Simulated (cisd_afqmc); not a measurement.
Input (AFQMC/CISD/cc-pV(T+d)Z; cisd_afqmc is a phaseless AFQMC code with CISD trial states that reads the integrals written by the unnamed code): A basis named .json is the Basis Set Exchange file of that set.

Unnamed-code input:
```python
import cisd_afqmc

open("ham.yaml", "w").write("""\
crystal:
  periodic: [false, false, false]
  atoms:
    - {symbol: N, position_ang: [-0.22315033, -0.86597421, 0.19233877]}
    - {symbol: Si, position_ang: [-0.06233886, 0.75890079, -0.19836051]}
    - {symbol: H, position_ang: [0.71933228, -1.67123630, 0.50408925]}
    - {symbol: H, position_ang: [-1.06995363, -1.43046702, 0.23666729]}
    - {symbol: H, position_ang: [1.33367716, -2.32953413, 0.74090086]}
    - {symbol: H, position_ang: [1.45174046, 0.86844586, -0.05098156]}
basis:
  gaussian:
    orbitals: cc-pV_T+d_Z.json
magnetization: {spin_polarized: true, initial_magnetization: 1}
correlation: {method: ccsd, electrons: outside_noble_gas, hamiltonian_folder: ham}
""")
rep = cisd_afqmc.dft("ham.yaml")
e_ccsd = rep["correlation"]["coupled_cluster"]["energy"]["hartree"]
out = cisd_afqmc.run("ham", e_ccsd, trial="CISD", walkers=1000, populations=1, threads=12, dt=0.005, steps=40, early=24, settle=10, least=100,
    cut=5e-5, rank_cut=2e-4, target=0.0004, seconds=1000, seed=4, memory=62639, gpu=True)
```

Output:

```
orbitals 119, occupied [7, 6], factors 601 of 723, rank of the doubles 509 of 1462
E(HF) = -345.603837
E(CCSD) on the cut factors = -345.973739, shift to the whole factors -0.000013
Energy of the trial state on the determinant = -345.973723
  tau behind 7.2 of longer steps, mean of the populations' last blocks
   2.0  -345.99137
   4.0  -345.99249
   6.0  -345.99190
   8.0  -345.99140
  10.0  -345.99128
  12.0  -345.99320
  14.0  -345.99191
  16.0  -345.99231
  18.0  -345.99004
  20.0  -345.99165
  22.0  -345.99239
blocks 100 (0 outliers left out), error by blocks joined: 1: 0.00019, 2: 0.00024, 4: 0.00025, 8: 0.00027
E(AFQMC/CISD) = -345.99186 +/- 0.00027
```

The determinant is spin-contaminated: <S^2> is 0.82, 0.07 over the pure value.
